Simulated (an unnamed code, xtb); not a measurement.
# C2H2OSn: where a starting geometry ends

The starting geometry of this gas-phase singlet was built from a drawn formula by distance geometry and a force field; its bonds are those of `C1=[CH][Sn][O]1`.

```yaml
atoms:
  - { symbol: C, position_ang: [-1.8210, -2.7673, 0.2683] }
  - { symbol: C, position_ang: [-1.1571, -2.3509, 1.3714] }
  - { symbol: O, position_ang: [-1.3329, -1.7742, -0.6590] }
  - { symbol: Sn, position_ang: [-1.0908, -0.4299, 0.7789] }
  - { symbol: H, position_ang: [-2.3715, -3.6579, 0.0681] }
  - { symbol: H, position_ang: [-1.0087, -2.7736, 2.3558] }
```

Predict what it relaxes into with r2SCAN-D4/def2-SVP.

It keeps its links, though one stretches towards breaking, and is `C1=[CH][Sn][O]1`. Distances that change by over a tenth: O3–Sn4 (1.98 → 2.29 Å).

The energy falls by 1.48 eV over 12 steps:

```
step  E − E(last) (eV)
   1             1.479
   2             0.458
   3             0.328
   5             0.098
   6             0.038
   7             0.013
   8             0.008
  10             0.001
  11             0.000
  12             0.000
```

Final geometry (Å):

```xyz
6

C    -1.7190   -2.6878    0.2561
C    -1.2230   -2.2707    1.4906
O    -1.7335   -1.8376   -0.7285
Sn   -0.8280   -0.3504    0.7524
H    -2.1121   -3.7043    0.0338
H    -1.1665   -2.9029    2.3791
```

From the same start GFN2-xTB reaches the same bonding as this run.

The end wasn't checked by frequencies. Atoms past krypton carry core potentials, without spin–orbit terms. Run with the unnamed code, 23 s on 2 threads of Intel(R) Xeon(R) Processor @ 2.70GHz, with other jobs on the host.
